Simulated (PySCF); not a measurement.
Screening by computed properties: pick the candidate that meets the target.

Each SMILES stands for a single optimised conformer of the isolated species, non-relativistic unless stated; the electronic structure was computed with PySCF and density fitting.

The conformers computed, where there is a choice (atom-mapped SMILES and torsion angles):
- `[CH3:1][CH2:2][C@H:3]1[CH2:4][Si@:5]([F:6])([CH:7]([F:8])[F:9])[CH2:10]1`: C1–C2–C3–C4 177°, C4–Si5–C7–F8 -70°
- `[CH3:1][Si@:2]([SiH3:3])([C:4]#[N:5])[CH2:6][C:7]([F:8])([F:9])[F:10]`: C1–Si2–C6–C7 -82°, Si2–C6–C7–F8 175°
- `[NH2:1][C:2](=[O:3])[CH:4]1[SiH2:5][CH2:6][SiH2:7]1`: N1–C2–C4–Si5 -142°, H–N1–C2–O3 178°, H–N1–C2–O3 2°
- `[CH3:1][Si@@H:2]([SiH3:3])[CH2:4][O:5][CH2:6][CH:7]=[O:8]`: C1–Si2–C4–O5 -74°, Si2–C4–O5–C6 -173°, C4–O5–C6–C7 76°, O5–C6–C7–O8 -164°

Question: Wanted: dipole moment below 2.3 D (PBE0/pcSseg-1) and HOMO–LUMO gap above 8.4 eV (PBE0/pcSseg-1), at GFN2-xTB geometries. Which candidate meets both?
A. `C[Si@@H]([SiH3])COCC=O`
B. `NC(=O)C1[SiH2]C[SiH2]1`
C. `[Si@](C)(CC(F)(F)F)([SiH3])C#N`
D. `CC[C@H]1C[Si@](F)(C(F)F)C1`

Answer: D. Computed values:
```csv
species,dipole moment,HOMO–LUMO gap
CC[C@H]1C[Si@](F)(C(F)F)C1,2.00 D,8.55 eV
[Si@](C)(CC(F)(F)F)([SiH3])C#N,2.19 D,8.18 eV
C[Si@@H]([SiH3])COCC=O,2.36 D,6.38 eV
NC(=O)C1[SiH2]C[SiH2]1,3.08 D,7.06 eV
```

Cost: 4 timed runs behind this (PBE0/pcSseg-1 NMR shielding; inputs of 16 to 21 atoms) took 30 s to 1.9 min of wall time each, on one thread of Arm Neoverse N1 or Arm Neoverse V1. The hosts were shared, so the times are rough.
